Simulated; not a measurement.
Species: neutral berkelium. Configuration: [Rn] 5f9 7s2 (the NIST ground configuration).

Method: Dirac Kohn-Sham, PBE, spin-unpolarised, spherical densities, finite nucleus; open shells fill j = l - 1/2 first; Fermi nuclear charge, rms radius 5.82 fm (estimated from 0.836 A^(1/3) + 0.57 fm); computed with a radial shooting solver on a logarithmic mesh with Libxc functionals.

Energy parts (hartree):
| part | energy |
|---|---|
| total | -32199.1962 |
| kinetic | 40599.1948 |
| electron-nucleus | -84194.9189 |
| Hartree | 11925.2863 |
| exchange-correlation | -528.7584 |

Orbitals (lengths in bohr, moments of r in powers of bohr):
1s1/2: occ. 2; eigenvalue (hartree) -4839.820; <r> 0.01261
2s1/2: occ. 2; eigenvalue (hartree) -922.5328; <r> 0.05203
2p1/2: occ. 2; eigenvalue (hartree) -892.4133; <r> 0.04177
2p3/2: occ. 4; eigenvalue (hartree) -708.8103; <r> 0.05270
3s1/2: occ. 2; eigenvalue (hartree) -236.7450; <r> 0.1358
3p1/2: occ. 2; eigenvalue (hartree) -222.7275; <r> 0.1271
3p3/2: occ. 4; eigenvalue (hartree) -179.8381; <r> 0.1467
3d3/2: occ. 4; eigenvalue (hartree) -157.5988; <r> 0.1260
3d5/2: occ. 6; eigenvalue (hartree) -149.1703; <r> 0.1317
4s1/2: occ. 2; eigenvalue (hartree) -62.10348; <r> 0.2937
4p1/2: occ. 2; eigenvalue (hartree) -55.62608; <r> 0.2909
4p3/2: occ. 4; eigenvalue (hartree) -44.14805; <r> 0.3287
4d3/2: occ. 4; eigenvalue (hartree) -33.84856; <r> 0.3234
4d5/2: occ. 6; eigenvalue (hartree) -31.77798; <r> 0.3344
4f5/2: occ. 6; eigenvalue (hartree) -18.21269; <r> 0.3190
4f7/2: occ. 8; eigenvalue (hartree) -17.64939; <r> 0.3243
5s1/2: occ. 2; eigenvalue (hartree) -14.04795; <r> 0.6022
5p1/2: occ. 2; eigenvalue (hartree) -11.42309; <r> 0.6221
5p3/2: occ. 4; eigenvalue (hartree) -8.53915; <r> 0.7024
5d3/2: occ. 4; eigenvalue (hartree) -4.68349; <r> 0.7745
5d5/2: occ. 6; eigenvalue (hartree) -4.25443; <r> 0.8024
5f5/2: occ. 6; eigenvalue (hartree) -0.14954; <r> 1.233
5f7/2: occ. 3; eigenvalue (hartree) -0.09659; <r> 1.293
6s1/2: occ. 2; eigenvalue (hartree) -1.97724; <r> 1.334
6p1/2: occ. 2; eigenvalue (hartree) -1.21040; <r> 1.493
6p3/2: occ. 4; eigenvalue (hartree) -0.76789; <r> 1.771
7s1/2: occ. 2; eigenvalue (hartree) -0.14468; <r> 3.995

The highest occupied level is 5f7/2 at -2.628 eV. The density falls to 0.001 e/bohr^3 at r = 5.12 bohr.

Time and hardware: the run behind this needed 0.3 s on one thread (processor not recorded).
